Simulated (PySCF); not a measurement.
Y2(mu-F)2(F)4 (F6Y2), SMILES [F][Y]([F])[F].[F][Y]([F])[F] (of the two monomers; the molecule is their bridged dimer), neutral, multiplicity 1.

Geometry optimised at B3LYP-D3(BJ)/def2-SVP. The def2 effective core potentials stand for the cores of Y; spin–orbit coupling is left out.

Two levels are set side by side: TDA-PBE/def2-SVPD (PySCF) and TDA-M06-2X/def2-SVPD (PySCF). Vertical, same geometry. The lowest singlet is HOMO→LUMO 100 % with PBE and HOMO−1→LUMO 61 %, HOMO→LUMO+1 32 % with the other functional; states are paired by order. Differences are taken from unrounded values.

| quantity | TDA-M06-2X |
|---|---|
| lowest singlet excitation (eV) | 8.48 |
| lowest triplet excitation (TDA) (eV) | 8.43 |

Task: What does TDA-PBE give, and how far is it from TDA-M06-2X? (An estimate is asked for; the answer gives what the named calculation found.)

Result: 
```
quantity                              TDA-PBE  TDA-PBE minus TDA-M06-2X
------------------------------------  -------  ------------------------
lowest singlet excitation (eV)           6.26                     -2.23
lowest triplet excitation (TDA) (eV)     6.24                     -2.19
```

A lower first singlet is the usual sign of a functional without exact exchange. Differences between two approximate levels are no errors against the true value.

Rough cost on one machine, each run with all the roots and properties that it gave: TDA-M06-2X against TDA-PBE about 10 times.
